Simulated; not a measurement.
C$_{3}$H$_{6}$BClO from Hartree–Fock to CCSD(T)

Cartesian coordinates in Å:
```
O -0.315 0.004 2.151
C -0.162 0.114 0.880
Cl 1.666 1.610 0.232
B -0.170 1.254 -0.228
C -0.149 0.009 -1.290
C 0.091 -0.975 -0.108
H -0.087 -0.885 2.467
H -0.839 2.245 -0.250
H -1.113 -0.181 -1.766
H 0.631 0.004 -2.049
H -0.641 -1.786 0.001
H 1.090 -1.414 -0.040
```

Charge 0, multiplicity 1. The bonds changed during the relaxation, so this is another structure than the one it started from. The structure was optimised at the PBE0-D4/def2-TZVP level. It is one conformer, not always the lowest. Frozen core, restricted reference, the Gaussian-basis code of the program. CBS rows extrapolate triple and quadruple zeta; past MP2 they add the triple-zeta difference.

| basis | HF (Eh) | MP2 corr. |
| --- | --- | --- |
| def2-SVP | -675.79607 | -0.81037 |
| def2-TZVPP | -676.20009 | -1.02539 |
| def2-QZVPP | -676.22243 | -1.10198 |

(1) Estimate the CCSD correlation energy and the (T) correction in each basis where they were run (hartree).

Answers

(1) 
| basis | CCSD corr. | (T) |
| --- | --- | --- |
| def2-SVP | -0.86669 | -0.02777 |
| def2-TZVPP | -1.07343 | -0.04780 |
| CBS(def2) | -1.20677 | as TZ |

Wall-clock times of runs on this molecule (12 atoms): PBE0-D4/def2-SVP single point, 1.4 s; CCSD(T)/def2-SVP single point, 11 s; PBE0-D4/def2-TZVP relaxation, 58 s; CCSD(T)/def2-TZVPP single point, 6.1 min. They ran on 4 threads of Arm Neoverse V1. The hosts were shared, so the times are rough. The program was a development build.
